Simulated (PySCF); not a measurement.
NMR data sheet: tert-butylbenzene

- Formula: C10H14
- SMILES: CC(C)(C)c1ccccc1
- InChI: InChI=1S/C10H14/c1-10(2,3)9-7-5-4-6-8-9/h4-8H,1-3H3
- Point group of the computed structure: Cs
- Degrees of unsaturation: 4
- Carbon signals: 6
- Proton signals: 4

Bonds (- single, = double, # triple, : aromatic): C1-C2, C2-C3, C2-C4, C2-C5, C5:C6, C6:C7, C7:C8, C8:C9, C9:C10, C10:C5. C1 carries H11, H12, H13; C3 carries H14, H15, H16; C4 carries H17, H18, H19; C6 carries H20; C7 carries H21; C8 carries H22; C9 carries H23; C10 carries H24.

[PySCF: NMR shieldings at PBE0/pcSseg-1/GIAO; GFN2-xTB structure; rapidly exchanging positions averaged; gas phase; non-relativistic; one conformer]

Shifts are taken against calculated references (same method and geometry level): ¹H, ¹³C against TMS.

```tsv
carbon	δC, type	δH (multiplicity)	HMBC from (2–3 bonds)	span of the C tensor (ppm)
C1/C3/C4	33.3, CH3	1.34 (s)	H11/H12/H13/H14/H15/H16/H17/H18/H19	46
C2	36.5, C	–	H20/H24, H11/H12/H13/H14/H15/H16/H17/H18/H19	15
C5	156.4, C	–	H20/H24, H21/H23, H11/H12/H13/H14/H15/H16/H17/H18/H19	227
C6/C10	130.7, CH	7.66 (m)	H20/H24, H21/H23, H22	227
C7/C9	133.7, CH	7.63 (m)	H20/H24, H21/H23, H22	234
C8	131.1, CH	7.50 (m)	H20/H24, H21/H23	231
```

1. Carbon types of the structure: 2 × C, 5 × CH, 3 × CH3, which accounts for all hydrogens.
2. δC 156.4: substituted aromatic carbon.
3. δC 133.7, 131.1, 130.7: aromatic CH; the aromatic region.
4. δC 36.5: quaternary sp3 carbon on an aromatic ring; saturated and bonded to C and H only.
5. δC 33.3: methyl carbon; aliphatic region, no heteroatom directly attached.
6. δH 7.66, 7.63, 7.50: hydrogen on an aromatic CH; it sits in the deshielding region of the aromatic ring current.

Shifts are as computed. Against solution values, carbons near 30 ppm lie about +3 ppm off and those near 130 ppm about +5 ppm. Of 1211 compounds with measured shifts, 218 miss one by over three times the rms of a fit or turn the order of signals round; such compounds aren't used in these exercises. No couplings were computed; multiplicities are counted from neighbouring protons, with m where these are inequivalent, close in shift, in a saturated or five-membered ring or joined by F or P, and br s for small geminal =CH2 splittings.

The PBE0/pcSseg-1 NMR shielding run behind this (24 atoms in its input) took 1.7 min (wall time) on one thread (processor not recorded).
